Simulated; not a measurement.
Calculation: the program with CAM-B3LYP-D3(BJ)/def2-SVP // PBE-D3(BJ)/def2-SVP. All species are isolated molecules in the gas phase. One relaxed conformer stands for a flexible species; it need not be the lowest.  In the def2 sets, heavy atoms carry core potentials.

Reference species: football cage [(HSn)11(methylSn)O14(OH)6]2+, five-coordinate site (charge +2, multiplicity 1).

| Item | Result |
|---|---|
| HOMO | -14.69 eV |
| LUMO | -6.42 eV |

Changed species: football cage [(HSn)11(tert-butylSn)O14(OH)6]2+, five-coordinate site (Y = tert-butyl; the reference has Y = methyl).

Task: Predict the effect on the HOMO and LUMO.

Result: the HOMO increases by 1.00 eV, to -13.69 eV; the LUMO increases by 0.08 eV, to -6.34 eV.
